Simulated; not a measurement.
Reactions of C$_{3}$H$_{10}$BN (`BCC(C)N`).

Gas-phase electronic energies from the program, PBE0-D4/def2-TZVP geometries. CCSD(T)/CBS adds triple-zeta CCSD(T) − MP2 to the extrapolated MP2 energy (def2 sets, frozen cores). This one scheme is used for every species, atoms too. DFT in def2-TZVPP. No spin–orbit coupling; open shells (•) take unrestricted orbitals. Spin–orbit coupling would lower the free atoms: a little for B, C. def2 core potentials past Kr. For Cd outer-core shells are correlated without core-valence functions, so the limit isn't a true one: a few kJ/mol of doubt a bond, and 10 to 20 or more in all where bonds break to atoms. One conformer a species, not always the lowest.

| reaction | PBE0-D4 (kJ/mol) | PBE-D4 (kJ/mol) | CCSD/CBS(def2) (kJ/mol) | CCSD(T)/CBS(def2) (kJ/mol) |
| --- | --- | --- | --- | --- |
| `BCC(C)N` + `OC[SiH](F)F` → `BOC[SiH](F)F` + `CC(C)N` | -147 | -148 | -152 | -152 |
| `BCC(C)N` → B• + 3 C• + 10 H• + N• | 5662 | 5729 | 5555 | 5620 |
| `BCC(C)N` + H₂O → `BCC(C)O` + NH₃ | 4 | 3 | 5 | 6 |
| `BCC(C)N` → `CBC(C)N` | -41 | -43 | -36 | -36 |
| `BCC(C)N` + `[OH][Cd][F]` → `C[O][Cd][F]` + `BCCN` | 74 | 70 | 80 | 82 |
| `BCC(C)N` → `CCBCN` | -30 | -32 | -24 | -23 |
| `BCC(C)N` + H₂ → `CC(C)N` + BH₃ | -11 | -5 | -20 | -15 |
| `BCC(C)N` + NH₃ → `BN` + `CC(C)N` | -147 | -149 | -145 | -145 |
| `BCC(C)N` + `O[SiH](O)F` → `B[Si](O)(O)F` + `CC(C)N` | 27 | 25 | 28 | 29 |
| `BCC(C)N` + `CC(C)=CF` → `B/C(C)=C/F` + `CCC(C)N` | -28 | -30 | -25 | -27 |

Largest T1 diagnostic: 0.018, for `C[O][Cd][F]`.

Wall times of runs on species here (2 to 16 atoms): PBE-D4/def2-TZVPP single point (20 runs), 0.1 to 8.5 s each on 2 to 4 threads; CCSD(T)/def2-TZVPP single point (20 runs), 0.1 s to 17 min each on 2 to 4 threads, plus one NVIDIA H100 GPU for one of the runs. They ran on various AMD EPYC, Arm Neoverse and Intel Xeon processors (where recorded). Some hosts and some GPUs were shared with other jobs. The program was a development build.
